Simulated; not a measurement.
Q: These are the eigenvalues of the occupied orbitals of an atom or ion with whole-number occupations (eV). All-electron calculation, scalar-relativistic Kohn-Sham, SCAN, spin-polarised, spherical densities, finite nucleus; meta-GGA in the generalised Kohn-Sham scheme; Fermi nuclear charge, rms radius of each element as measured or else 0.836 A^(1/3) + 0.57 fm. Program: a radial shooting solver on a logarithmic mesh with Libxc functionals.

| orbital | eigenvalue |
|---|---|
| 1s up | -116327.9 |
| 1s down | -116327.9 |
| 2s up | -22017.45 |
| 2s down | -22016.94 |
| 2p up | -18347.61 |
| 2p down | -18347.08 |
| 3s up | -5783.566 |
| 3s down | -5783.306 |
| 3p up | -4760.181 |
| 3p down | -4759.853 |
| 3d up | -3867.637 |
| 3d down | -3867.095 |
| 4s up | -1686.305 |
| 4s down | -1685.388 |
| 4p up | -1350.038 |
| 4p down | -1349.231 |
| 4d up | -1009.551 |
| 4d down | -1008.621 |
| 4f up | -650.2948 |
| 4f down | -649.3309 |
| 5s up | -579.6479 |
| 5s down | -573.2703 |
| 5p up | -472.3796 |
| 5p down | -465.7844 |
| 5d up | -355.1136 |
| 5d down | -349.9090 |
| 6s down | -267.5200 |
| 6s up | -267.4061 |

Which element is it, and in what charge state? The configuration may be excited. Open shells, if any, are filled with parallel spins first.

A: Z = 92, uranium, charge +15: U15+ in [Xe] 4f14 5d7 6s2. The list shows which subshells hold electrons but not how many an open one holds; the 1s level, -4275 hartree, gives Z - s = 92.5 by -(Z - s)^2/2, which with screening and relativity narrows Z to a few neighbours, and the depths of the outer levels then fix element, charge and occupations together.

The run behind this needed 0.34 s of wall time on one thread (processor not recorded).
